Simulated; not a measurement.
Task: These are the eigenvalues of the occupied orbitals of an atom or ion with whole-number occupations (eV). Calculated with a radial shooting solver on a logarithmic mesh with Libxc functionals: Dirac Kohn-Sham, PBEsol, spin-unpolarised, spherical densities, point nucleus.

orbital  eigenvalue
1s1/2     -109796.2
2s1/2     -20349.16
2p1/2     -19605.48
2p3/2     -16172.36
3s1/2     -5109.600
3p1/2     -4772.652
3p3/2     -3986.356
3d3/2     -3449.797
3d5/2     -3288.498
4s1/2     -1294.916
4p1/2     -1144.401
4p3/2     -941.6432
4d3/2     -701.0240
4d5/2     -663.5409
4f5/2     -347.8346
4f7/2     -338.2776
5s1/2     -296.4316
5p1/2     -239.1429
5p3/2     -192.5487
5d3/2     -108.8816
5d5/2     -102.0173
6s1/2      -59.3245
6p1/2      -42.4406
6p3/2      -34.0711
6d3/2      -14.1660
7s1/2      -13.1259
7d3/2       -3.7353

Which element is it, and in what charge state? The configuration may be excited. Open shells, if any, fill j = l - 1/2 first.

Result: Z = 90, thorium, charge +1: Th+ in [Hg] 6p5 6d1 7s2 7d1. The list shows which subshells hold electrons but not how many an open one holds; the 1s level, -4034.9 hartree, gives Z - s = 89.8 by -(Z - s)^2/2, which with screening and relativity narrows Z to a few neighbours, and the depths of the outer levels then fix element, charge and occupations together.

Run time: the calculation behind this took 0.22 s of wall time on one thread (processor not recorded).
